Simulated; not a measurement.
`C[CH](C)[AlH][OH]` + `BO` → `B[O][AlH][OH]` + `CCC`  (ligand exchange at the Al–C bond)

Calculated with an electronic-structure code (gas phase, PBE0-D4/def2-TZVP geometries, no zero-point term in ΔE). CCSD(T)/CBS adds triple-zeta CCSD(T) − MP2 to the extrapolated MP2 energy (def2 sets, frozen cores). This one scheme is used for every species. Functionals use def2-TZVPP. B3LYP here is the variant with VWN-RPA as its local correlation; programs differ in this. HSE06 is defined as in plane-wave codes. Each species was taken in one conformer, which may not be the lowest.

**Question.** Is it downhill or uphill in electronic energy at CCSD(T)/CBS, and by how much? (Best estimate.)

**Answer.** The program gave: Downhill: ΔE = -1.69 eV.

**Question.** What do these levels give: B3LYP-D4, ωB97X-V, B3LYP, HSE06, RPA@PBE/def2-TZVPP, CCSD/def2-TZVPP? (Estimate.)

**Answer.** The calculation gave: B3LYP-D4 -1.72, ωB97X-V -1.68, B3LYP -1.78, HSE06 -1.63, RPA@PBE/def2-TZVPP -1.64, CCSD/def2-TZVPP -1.73 eV.

**Question.** What do rigid-rotor, harmonic-oscillator terms from PBE0-D4/def2-TZVP frequencies (298.15 K, 1 bar) make of the CCSD(T)/CBS value? (Best estimate.)

**Answer.** Computed: ΔZPE = +0.02 eV, ΔH = -1.67 eV, ΔS = 0 J/(mol·K), ΔG = -1.67 eV. Modes under 50 cm⁻¹ make the entropy rough.

Largest T1 diagnostic among the species: 0.014.

From PBE to PBE0 (25 % exact exchange), in def2-TZVPP and without D4, ΔE moves by −0.07 eV. The D4 term adds +0.06 eV with B3LYP and +0.04 eV with PBE0; it sums over pairs of atoms, weighted by their polarisabilities, and B3LYP, whose exchange is more repulsive, gets the larger term.

Wall times of runs on species here (5 to 14 atoms): PBE0-D4/def2-TZVPP single point (4 runs), 0.65 to 3.1 s each; wB97X-V/def2-TZVPP single point (4 runs), 2.3 to 9 s each; PBE0-D4/def2-TZVP relaxation (4 runs), 3.9 s to 2.1 min each; PBE0-D4/def2-TZVP vibrational analysis (4 runs), 13 s to 3.1 min each. They ran on 2 to 4 threads of AMD EPYC 7B13 or Intel Xeon Platinum 8259CL (where recorded). Some hosts were shared with other jobs. The program was a development build.
